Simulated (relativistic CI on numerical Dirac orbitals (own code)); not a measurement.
## Level scheme of Np67+

Calculated at this level of theory: Dirac-Coulomb-Breit CI, orbitals from a KLI potential per configuration, model QED, unscaled Slater integrals (own radial code, finite nucleus).

Configuration list (outside the closed core [Ne]): 3s2 3p6 3d8, 3s2 3p5 3d9, 3s2 3p4 3d10, 3s 3p6 3d9, 3p6 3d10, 3s 3p5 3d10, 3s2 3p6 3d7 4s, 3s2 3p6 3d7 4p, 3s2 3p4 3d9 4s, 3s2 3p6 3d7 4d, 3s2 3p5 3d8 4s, 3s2 3p4 3d9 4p, 3s2 3p6 3d7 4f, 3s2 3p4 3d9 4d, 3s2 3p5 3d8 4p, 3s 3p5 3d9 4s. Levels of other configurations are missing.

The lowest level is 3s2 3p6 3d8 3F_4, with 84 % of that term; Hund's rules for 3s2 3p6 3d8 give 3F with J = 4, in agreement.

```csv
No.,Configuration,Term,J,E (eV),%,Next component (%),Landé g
1,3s2 3p6 3d8,3F,4,0.00,84,16 1G,1.190
2,3s2 3p6 3d8,1D,2,12.49,49,43 3P,1.172
3,3s2 3p6 3d8,1S,0,40.86,55,45 3P,
4,3s2 3p6 3d8,3F,3,198.47,100,,1.064
5,3s2 3p6 3d8,3P,2,211.62,51,28 3F,1.142
6,3s2 3p6 3d8,1G,4,217.48,84,16 3F,1.021
7,3s2 3p6 3d8,3P,1,219.39,100,,1.483
8,3s2 3p6 3d8,3F,2,406.56,64,30 1D,0.794
9,3s2 3p6 3d8,3P,0,439.86,55,45 1S,
10,3s2 3p5 3d9,3F°,4,694.29,100,,1.231
11,3s2 3p5 3d9,1D°,2,707.92,50,40 3P°,1.176
12,3s2 3p5 3d9,3D°,3,729.60,75,21 1F°,1.234
13,3s2 3p5 3d9,1P°,1,744.66,57,34 3P°,1.108
14,3s2 3p5 3d9,3D°,2,913.02,54,18 3F°,1.058
15,3s2 3p5 3d9,3P°,0,924.15,100,,
16,3s2 3p5 3d9,3P°,1,925.47,49,42 3D°,1.016
17,3s2 3p5 3d9,3F°,3,925.54,55,42 1F°,1.034
18,3s2 3p4 3d10,3P,2,1433.46,67,33 1D,1.316
19,3s2 3p4 3d10,1S,0,1462.28,65,34 3P,
20,3s2 3p5 3d9,3P°,2,1711.40,48,36 3D°,1.275
21,3s2 3p5 3d9,3F°,3,1719.82,41,37 1F°,1.087
22,3s2 3p5 3d9,3F°,2,1888.80,74,20 1D°,0.745
23,3s2 3p5 3d9,3D°,1,1933.95,49,35 1P°,0.819
24,3s 3p6 3d9,3D,3,2052.52,100,,1.313
25,3s 3p6 3d9,1D,2,2068.36,53,46 3D,1.062
26,3s 3p6 3d9,3D,1,2255.48,100,,0.481
27,3s 3p6 3d9,3D,2,2262.78,53,44 1D,1.073
28,3s2 3p4 3d10,3P,1,2422.57,100,,1.482
29,3s2 3p4 3d10,1D,2,2442.08,66,31 3P,1.133
30,3s 3p5 3d10,3P°,2,2748.81,100,,1.478
31,3s 3p5 3d10,1P°,1,2797.71,63,37 3P°,1.165
32,3d7(4F) 4s,5F,5,2880.75,54,39 3G,1.276
33,3d7(4F) 4s,3F,4,2885.70,43,22 1G,1.114
34,3d7(2P) 4s,3P,2,2900.65,51,18 3D,1.395
35,3d7(2P) 4s,1P,1,2902.60,32,31 3P,0.989
36,3d7(2D) 4s,3D,3,2910.83,53,22 5P,1.330
37,3d7(2D) 4s,1D,2,2913.80,31,22 3D,1.060
38,3d7(2G) 4p,3F°,4,3024.00,34,28 5D°,1.250
39,3d7(4F) 4p,3G°,5,3026.29,37,17 3H°,1.142
40,3d7(2P) 4p,3P°,1,3043.07,30,22 3D°,1.327
41,3d7(2P) 4p,3D°,2,3043.99,29,23 3F°,1.058
42,3d7(2D) 4p,3P°,2,3053.51,28,27 3D°,1.286
43,3d7(2D) 4p,3F°,3,3054.87,27,23 3D°,1.105
44,3d7(4F) 4s,5F,4,3081.30,72,11 3F,1.263
45,3d7(4F) 4s,3F,3,3084.53,46,34 5F,1.062
```

Energies count from the lowest computed level; ° marks odd parity. Percentages are summed over parent terms; the parents shown are those of the largest component, closed shells are left out there.

The mean weight of the leading LS term, summed over parents, in these 45 levels is 61 %, and that of the leading jj configuration (from the same eigenvectors) 100 %, so the LS labels are nominal.

At this charge energies of transitions that change n are usually good to better than 1 %, and those within a shell (Δn = 0) to a few per cent.

LS names give the leading component of a level, which can be under half, so a name can repeat, a term be missing and a line seem to break the LS rules.

Timing: the calculation behind this took 0.68 s (wall time) on one thread (processor not recorded).
